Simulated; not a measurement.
Polarisabilities and homonuclear dispersion coefficients (atomic units). Calculated with a radial shooting solver on a logarithmic mesh with Libxc functionals: scalar-relativistic Kohn-Sham, LDA (Slater exchange, Perdew-Wang correlation), spin-polarised, spherical densities, finite nucleus; open shells are filled with parallel spins first (spin-orbit coupling, left out, can overturn this in heavy ions); Fermi nuclear charge, rms radius of each element as measured or else 0.836 A^(1/3) + 0.57 fm. Response by self-consistent Sternheimer equations with the Hartree and adiabatic LDA kernel, the relativistic mass of each level held fixed and spin-orbit coupling left out. For heavy and open-shell atoms this level of theory can miss by tens of per cent. "Uncoupled" leaves out the induced potential. Quadrupole and octupole values are given only where no p, d or f shell is open.

species,configuration,alpha1 (bohr^3),"alpha1, uncoupled",alpha2 (bohr^5),alpha3 (bohr^7),C6,C8,recommended alpha1
Tm3+,[Xe] 4f12,4.842,9.681,-,-,24.63,-,-
Dy2+,[Xe] 4f10,9.250,23.29,-,-,46.05,-,-
Tl2+,[Xe] 4f14 5d10 6s1,11.73,20.49,42.44,313.2,76.13,1420,-
Sn2+,[Kr] 4d10 5s2,14.37,27.32,52.74,377.5,80.64,1745,-
P,[Ne] 3s2 3p3,27.95,41.92,-,-,208.3,-,25 +/- 1
Ag+,[Kr] 4d10,10.74,16.92,73.00,459.6,64.57,1476,-
At,[Hg] 6p5,41.44,67.72,-,-,513.6,-,42 +/- 4
Fr2+,[Hg] 6p5,14.64,24.46,-,-,129.0,-,-

Recommended values: Schwerdtfeger and Nagle, table of static dipole polarisabilities (2023 update), measured or computed.

Time and hardware: 8 timed runs behind this took 0.58 to 5.7 s of wall time each (median 2 s), on one thread (processor not recorded).
